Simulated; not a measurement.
C₂H₉ClSi₂, SMILES `[SiH3]CC([SiH3])Cl`. Charge 0, multiplicity 1.

```xyz
14

Si    0.0804    1.9157    0.3216
C     0.4116    0.1956    1.0277
C    -0.4183   -0.9141    0.4169
Si   -0.0992   -1.2807   -1.4128
Cl   -0.1119   -2.4759    1.2816
H    -1.3852    2.1586    0.2388
H     0.6915    2.9244    1.2255
H     0.6656    2.0704   -1.0350
H     1.4791   -0.0217    0.9180
H     0.2166    0.2490    2.1047
H    -1.4828   -0.7201    0.5686
H     1.3491   -1.5489   -1.5965
H    -0.4902   -0.1001   -2.2310
H    -0.9063   -2.4522   -1.8281
```

**Question.** Give the diagnostics of a CCSD(T)/def2-TZVPP run (frozen core, the Gaussian-basis code of the program). (Best estimate.)

**Answer.** The program gave: T1 = 0.0109, largest single amplitude 0.012, largest double 0.010, (T) share of the correlation energy 3.9 %, 9 CCSD cycles. The RHF solution is stable towards an unrestricted one. T1 lies under the customary mark of 0.02 for closed shells.
